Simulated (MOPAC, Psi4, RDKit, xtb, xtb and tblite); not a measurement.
Two geometries of C10H14O, SMILES COc1cccc(C(C)C)c1, relaxed at GFN2-xTB with one dihedral held; other torsions can differ between them too.

Structure A

```
25

C     -0.7343    -1.1062    -3.7738
O     -1.3915    -1.7083    -2.6817
C     -1.1160    -1.1728    -1.4404
C     -1.3809     0.1558    -1.1282
C     -1.1523     0.6085     0.1574
C     -0.6797    -0.2520     1.1325
C     -0.4317    -1.5868     0.8400
C      0.0702    -2.5265     1.9090
C     -0.9400    -3.6480     2.1598
C      1.4373    -3.1014     1.5328
C     -0.6547    -2.0348    -0.4546
H     -1.0291    -0.0609    -3.9113
H     -1.0274    -1.6776    -4.6531
H      0.3537    -1.1545    -3.6536
H     -1.7621     0.8274    -1.8828
H     -1.3545     1.6408     0.4032
H     -0.5085     0.1170     2.1336
H      0.1844    -1.9559     2.8375
H     -0.5988    -4.2876     2.9710
H     -1.0667    -4.2590     1.2699
H     -1.9079    -3.2315     2.4298
H      1.8167    -3.7269     2.3380
H      2.1492    -2.2987     1.3529
H      1.3675    -3.7064     0.6326
H     -0.4823    -3.0652    -0.7242
```

Structure B

```
25

C      4.1660     0.3921     0.5248
O      2.8687     0.9273     0.5999
C      1.8580     0.2866    -0.0565
C      0.5962     0.8686     0.0580
C     -0.4857     0.2907    -0.5720
C     -0.3311    -0.8648    -1.3191
C      0.9180    -1.4558    -1.4421
C      1.1091    -2.7159    -2.2519
C      0.7456    -2.4791    -3.7192
C      0.2870    -3.8671    -1.6687
C      2.0081    -0.8728    -0.8069
H      4.5341     0.3692    -0.5065
H      4.7945     1.0577     1.1148
H      4.2118    -0.6166     0.9490
H      0.4940     1.7682     0.6436
H     -1.4612     0.7453    -0.4804
H     -1.1896    -1.3023    -1.8050
H      2.1674    -2.9971    -2.2056
H      0.9446    -3.3736    -4.3056
H     -0.3074    -2.2295    -3.8204
H      1.3325    -1.6590    -4.1271
H      0.4808    -4.7851    -2.2197
H      0.5474    -4.0275    -0.6247
H     -0.7764    -3.6501    -1.7265
H      2.9763    -1.3398    -0.9083
```

### Question
Which is lower in energy at the level Psi4 with B3LYP-D3(BJ)/def2-SVP // GFN2-xTB, and by how much?

### Answer
B is lower, by 12.37 kJ/mol (dihedral C1–O2–C3–C4: 60° in A, 180° in B).

E(B) − E(A) in kJ/mol at the other levels, on the same two geometries: GFN2-xTB (xtb and tblite) -14.16; MMFF94 // GFN2-xTB (RDKit) -7.95; B3LYP/def2-SVP // GFN2-xTB (Psi4) -12.00; PBE/def2-SVP // GFN2-xTB (Psi4) -14.52; PBE-D3(BJ)/def2-SVP // GFN2-xTB (Psi4) -14.74; UFF // GFN2-xTB (RDKit) -13.95; AM1, restricted, heats of formation // GFN2-xTB (MOPAC) -3.95; PM7, restricted, heats of formation // GFN2-xTB (MOPAC) -7.66; GFN1-xTB // GFN2-xTB (xtb) -10.39.
